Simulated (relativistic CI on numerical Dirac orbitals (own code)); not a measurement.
Method of calculation: Dirac-Coulomb-Breit CI, separate exchange-only KLI orbitals for each configuration, model QED, unscaled Slater integrals (own radial code, finite nucleus).

The strongest absorption lines from the ground level of an ion, among the configurations computed and to levels below about 262 eV (vacuum wavelength in nm, gf): 4.7250 (0.76), 4.7329 (16), 4.7415 (0.5), 5.8074 (2.2), 5.9171 (1.5), 6.0071 (1.1), 6.0322 (0.35), 6.1279 (0.26).

**Question.** Which ion is it?
A. Bh XXXIV
B. Nh XL
C. Lv XLIII
D. Ds XXXVII

**Answer.** D. Ds XXXVII has 74 electrons and the ground level 5s²5p⁶5d⁶ ³F4; the strongest line goes to 5s²5p⁶5d⁵5f ³D°3. The pattern of lines fixes the number of electrons, and along that sequence the line energies rise steadily with the charge (about as its square where n changes within one kind of shell, about linearly where n is kept but much faster in heavy ions where fine structure, which grows about as Z⁴, sets the gap, and irregularly where shells cross), which fixes Z. Configurations outside the model, such as inner-shell arrays, can give stronger lines. At this charge energies of transitions that change n are usually good to better than 1 %, and those within a shell (Δn = 0) to a few per cent. Terms inside the open d or f shell come out 10 to 20 % too wide with unscaled integrals.

LS names give the leading component of a level, which can be under half, so a name can repeat, a term be missing and a line seem to break the LS rules.

Cost: the calculation behind this needed 3.8 s (wall time) on one thread (processor not recorded).
